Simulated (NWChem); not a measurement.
Molecule: AlH₂OF₃; SMILES of its parts O.[F][Al]([F])[F]

```xyz
7

Al     0.0008    -0.2029    -0.1774
F      0.0012    -1.7233     0.4813
F     -1.4260     0.3553    -0.8359
F      1.4277     0.3590    -0.8322
O     -0.0034     1.0579     1.3085
H      0.7781     1.6290     1.2611
H     -0.7868     1.6262     1.2587
```
Atoms are numbered in this order, from 1.

Computed with NWChem. Medium grid unless said otherwise, to which SCAN and Minnesota functionals are sensitive. Structure relaxed at the PBE0/def2-SVP level.

### Question
Order these by “highest occupied level (eV)”, lowest first: PBE/def2-SVP; LC-BLYP (range parameter 0.33 per bohr)/def2-SVP; Hartree-Fock/def2-SVP; B3LYP/def2-SVP.

### Answer
Hartree-Fock/def2-SVP (-16.03), LC-BLYP (range parameter 0.33 per bohr)/def2-SVP (-12.37), B3LYP/def2-SVP (-9.89), PBE/def2-SVP (-8.09)
